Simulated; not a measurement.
Task: The mean radii <r> (bohr) of the occupied orbitals of an atom or ion are listed with their occupations. All-electron calculation, Dirac Kohn-Sham, BLYP, spin-unpolarised, spherical densities, finite nucleus; Fermi nuclear charge, rms radius of each element as measured or else 0.836 A^(1/3) + 0.57 fm. Program: a radial shooting solver on a logarithmic mesh with Libxc functionals.

| orbital | occ. | <r> |
|---|---|---|
| 1s1/2 | 2 | 0.01260 |
| 2s1/2 | 2 | 0.05203 |
| 2p1/2 | 2 | 0.04176 |
| 2p3/2 | 4 | 0.05270 |
| 3s1/2 | 2 | 0.1358 |
| 3p1/2 | 2 | 0.1271 |
| 3p3/2 | 4 | 0.1466 |
| 3d3/2 | 4 | 0.1260 |
| 3d5/2 | 6 | 0.1317 |
| 4s1/2 | 2 | 0.2937 |
| 4p1/2 | 2 | 0.2909 |
| 4p3/2 | 4 | 0.3288 |
| 4d3/2 | 4 | 0.3234 |
| 4d5/2 | 6 | 0.3344 |
| 4f5/2 | 6 | 0.3190 |
| 4f7/2 | 8 | 0.3243 |
| 5s1/2 | 2 | 0.6020 |
| 5p1/2 | 2 | 0.6219 |
| 5p3/2 | 4 | 0.7021 |
| 5d3/2 | 4 | 0.7734 |
| 5d5/2 | 6 | 0.8010 |
| 6p1/2 | 2 | 1.458 |
| 6p3/2 | 4 | 1.704 |
| 5f5/2 | 6 | 1.154 |
| 5f7/2 | 3 | 1.188 |
| 7s1/2 | 1 | 3.410 |
| 6d3/2 | 2 | 2.578 |

Name the element and its charge. Open shells, if any, fill j = l - 1/2 first.

Result: Z = 97, berkelium, charge +1: Bk+ in [Xe] 4f14 5d10 5f9 6p6 7s1 6d2. The 1s radius gives Z: for a bare nucleus <r> = (2 gamma + 1)/(2Z) with gamma = sqrt(1 - (Z/c)^2), 0.01244 bohr for Z = 97, and screening makes it slightly larger (0.01260 here). The occupations add up to 96, and the charge is Z minus that.

Cost: the run behind this took 0.32 s of wall time on one thread (processor not recorded).
